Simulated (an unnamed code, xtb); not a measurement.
# C6H9FS: 8 structures ranked

8 gas-phase structures of C6H9FS, from a drawn sample of its isomers (lower ones may exist). Each was relaxed with GFN2-xTB; where two conformers were screened, the lower at r2SCAN-D4/def2-SVP is listed:

A. `F[C@@H]1C=CSCCC1`, a singlet
B. `F[C@@H]1C=CCCSC1`, a singlet
C. `FCCC1=CSCC1`, a singlet
D. `C[C@@H]1[C@@H](S)[C@]12C[C@@H]2F`, a singlet
E. `CCC1=C(F)SCC1`, a singlet
F. `CC(C)(C=C=S)CF`, a singlet
G. `C[C@]1(CF)C=CSC1`, a singlet
H. `FC[C@@H]1CC=CSC1`, a singlet

Task: Which do you expect lowest at r2SCAN-D4/def2-SVP, and how would the others follow?

Result: Calculated order at r2SCAN-D4/def2-SVP: H (0.0), E (1.8), G (1.9), A (2.3), C (2.4), B (7.3), F (16.2), D (35.0) kcal/mol. Less than 1 kcal/mol parts E and G; G and A; A and C, so the order within those pairs means little. CCSD(T)/def2-SVP + ΔMP2/def2-TZVPP after further relaxation puts G lowest instead.

Energies above the lowest of each column, in kcal/mol; the last columns are at B3LYP-D3(BJ)/def2-SVP geometries and were run for some of them only (a dash: not run or not comparable):

| structure | GFN2-xTB | HF/STO-3G | r2SCAN-D4/def2-SVP | B3LYP-D3(BJ)/def2-SVP | CCSD(T)/def2-SVP + ΔMP2/def2-TZVPP |
| --- | --- | --- | --- | --- | --- |
| H | 1.3 | 10.6 | 0.0 | 0.0 | 1.3 |
| E | 0.0 | 0.0 | 1.8 | 2.7 | 4.1 |
| G | 0.3 | 10.7 | 1.9 | 2.0 | 0.0 |
| A | 4.9 | 14.2 | 2.3 | 2.3 | 3.9 |
| C | 0.1 | 8.3 | 2.4 | 2.0 | 2.2 |
| B | 8.2 | 19.4 | 7.3 | 6.1 | – |
| F | 20.9 | 53.7 | 16.2 | – | – |
| D | 26.3 | 56.2 | 35.0 | – | – |

CCSD(T)/def2-SVP + ΔMP2/def2-TZVPP puts G lowest of those it was run on; GFN2-xTB picks E, HF/STO-3G picks E, r2SCAN-D4/def2-SVP picks H, B3LYP-D3(BJ)/def2-SVP picks H. CCSD(T)/def2-SVP + ΔMP2/def2-TZVPP orders those it was run on as G (0.0), H (1.3), C (2.2), A (3.9), E (4.1) kcal/mol. Less than 1 kcal/mol parts H and C; A and E, so the order within those pairs means little. Flexible structures stand in one conformer each, not always the lowest. Frequencies (GFN2-xTB) were run for A, C, E, G, H alone. ΔMP2 is the change of the MP2 energy from the smaller to the larger basis.

Over these structures GFN2-xTB departs from r2SCAN-D4/def2-SVP by 3.0 kcal/mol on average once a common shift is removed. The r2SCAN-D4/def2-SVP energy: about 2.7 s on a shared host (unnamed code).

Hardware used for the timed runs behind this: 4 threads of Arm Neoverse V1. The machines were shared, and the unnamed code was a development build.
